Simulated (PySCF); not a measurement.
B(Cl)(OH)(SH) (BClH₂OS), SMILES ClB(S)O. Heavy atoms are numbered as in [B:1]([Cl:2])([OH:3])[SH:5]. Hydrogens are named by the atom that carries them.

Geometry: B3LYP-D3(BJ)/def2-SVP. One conformer was computed; it need not be the lowest.

Method: PySCF with r2SCAN/def2-TZVPD.

Mulliken values depend strongly on the basis, most of all with diffuse functions as here. ESP charges are fitted to the potential on shells at 1.4 to 2.0 van der Waals radii. Atomic charges (e), one atom of each kind:

```tsv
atom	meta-Löwdin	IAO	ESP fit	Mulliken
B1	0.20	0.22	0.21	0.74
Cl2	-0.12	-0.12	-0.11	-0.35
O3 (OH)	-0.49	-0.53	-0.50	-0.44
H on O3	0.37	0.39	0.41	0.30
S5 (SH)	-0.07	-0.07	-0.22	-0.44
H on S5	0.12	0.12	0.21	0.20
```
